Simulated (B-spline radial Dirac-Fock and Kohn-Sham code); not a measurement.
## Relativistic shifts of the levels of Mt⁶³⁺

System: Mt⁶³⁺, configuration [Kr] 4d10 (predicted ground configuration).

Both columns are ΔSCF binding energies of the configuration average from a radial finite-basis atomic code: non-relativistic Hartree-Fock with a point nucleus, and Dirac-Fock with a finite nucleus and the Coulomb interaction alone, averaged over the two j levels with weights 2j+1.

| shell | Hartree-Fock (eV) | Dirac-Fock (eV) | shift (eV) | shift (%) |
| --- | --- | --- | --- | --- |
| 1s | 147126.7 | 182296.3 | +35169.63 | +23.90 |
| 2s | 29489.1 | 39600.7 | +10111.56 | +34.29 |
| 2p | 28758.3 | 32349.0 | +3590.68 | +12.49 |
| 3s | 10406.4 | 13175.2 | +2768.79 | +26.61 |
| 3p | 10049.4 | 11160.7 | +1111.37 | +11.06 |
| 3d | 9397.9 | 9423.0 | +25.07 | +0.27 |
| 4s | 4966.1 | 5927.4 | +961.28 | +19.36 |
| 4p | 4792.0 | 5198.7 | +406.75 | +8.49 |
| 4d | 4475.6 | 4520.9 | +45.29 | +1.01 |

Relativity binds 1s, 2s, 2p, 3s, 3p, 3d, 4s, 4p, 4d more strongly, among those listed most of all 2s in relative terms.

Values without a named source are computed, but for edge energies of neutral atoms, which are taken from tables.
